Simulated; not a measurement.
C₃H₁₂InN, SMILES `C[N+](C)(C)[InH3-]`, relaxed with RKS PBE-D4/def2-SVP in the Gaussian-basis code of the program from a rough embedded geometry. The force threshold is 0.03 eV/Å; the program also tests the step.

The species carries charge 0 and has multiplicity 1. In takes the def2 core potential.

Start:

```xyz
17

C    -1.161    0.999    0.010
N    -0.079    0.066   -0.173
C     1.016    0.748   -0.830
C    -0.525   -1.018   -1.056
In    0.596   -0.684    1.678
H    -0.816    1.877    0.717
H    -1.543    1.451   -0.903
H    -1.993    0.553    0.578
H     1.924    0.031   -1.020
H     1.446    1.575   -0.232
H     0.730    1.145   -1.826
H     0.280   -1.786   -1.187
H    -0.951   -0.681   -1.933
H    -1.384   -1.596   -0.457
H     1.203    0.667    2.696
H    -0.719   -1.511    2.542
H     1.974   -1.836    1.395
```

(1) How much energy does the relaxation release, and in how many steps? (Best estimate.)

(2) Which bonds change most? (Best estimate.)

(3) Give the relaxed structure. (Estimate.)

## Answers

(1) Computed: 26.49 kcal/mol, in 4 steps.

(2) The calculation gave: N2–In5 from 2.108 to 2.435 Å; C4–H14 from 1.196 to 1.107 Å; C4–H13 from 1.032 to 1.116 Å; C1–H6 from 1.179 to 1.107 Å.

(3) The program gave:
```xyz
17

C    -1.164    1.030    0.069
N    -0.074    0.081   -0.200
C     1.059    0.751   -0.857
C    -0.550   -1.058   -1.001
In    0.710   -0.784    1.938
H    -0.793    1.852    0.712
H    -1.567    1.467   -0.876
H    -1.985    0.513    0.603
H     1.884    0.027   -1.006
H     1.429    1.573   -0.215
H     0.764    1.172   -1.848
H     0.276   -1.779   -1.151
H    -0.925   -0.726   -1.998
H    -1.370   -1.573   -0.464
H     1.178    0.774    2.603
H    -0.824   -1.490    2.424
H     1.952   -1.830    1.267
```
